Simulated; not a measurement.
Nb(NEt)F3 (C2H5F3NNb) was relaxed with PBE-D4 (def2-SVP) in these states: neutral singlet, neutral triplet. The geometries follow in no particular order.

In the def2 sets Nb takes a core potential; there is no spin–orbit coupling.

A:

```tsv
atom	x (Å)	y (Å)	z (Å)
Nb1	2.068	-0.336	-0.565
N2	0.136	-0.364	-0.854
C3	-1.175	-0.133	-0.421
C4	-1.369	0.488	0.965
H5	-1.690	0.472	-1.218
H6	-1.724	-1.112	-0.509
H7	-2.446	0.615	1.195
H8	-0.918	-0.155	1.748
H9	-0.883	1.484	1.018
F10	2.261	-2.200	-0.380
F11	3.318	0.158	0.771
F12	2.422	1.083	-1.748
```

B:

```xyz
12

Nb   -1.1844    1.7752    0.5414
N    -0.6115    0.1721    0.1214
C    -0.0858   -1.1118   -0.2243
C     1.4326   -1.0877   -0.4296
H    -0.3515   -1.8405    0.5764
H    -0.5907   -1.4735   -1.1501
H     1.8048   -2.0975   -0.6954
H     1.7076   -0.3894   -1.2451
H     1.9486   -0.7585    0.4944
F    -3.0474    1.6350    0.7937
F    -0.7397    2.9026   -0.9033
F    -0.2827    2.2739    2.1206
```

Q: Judge from the bond lengths which geometry belongs to which state (an estimate).

A: A is the neutral triplet (Nb1–N2 1.954 Å, N2–C3 1.399 Å, C3–H6 1.126 Å); B is the neutral singlet (Nb1–N2 1.753 Å, N2–C3 1.430 Å, C3–H6 1.115 Å).

Of two timed runs behind this (PBE-D4/def2-SVP relaxation; inputs of 12 atoms), the shorter took 9 s of wall time and the longer 47 s, on 4 threads of Arm Neoverse V2. Launch command: `dft run in.yaml --threads 4 --pin off --events-out ev --progress --plain --max-ram 8704MiB`. The hosts were shared with other jobs. The program was a development build.
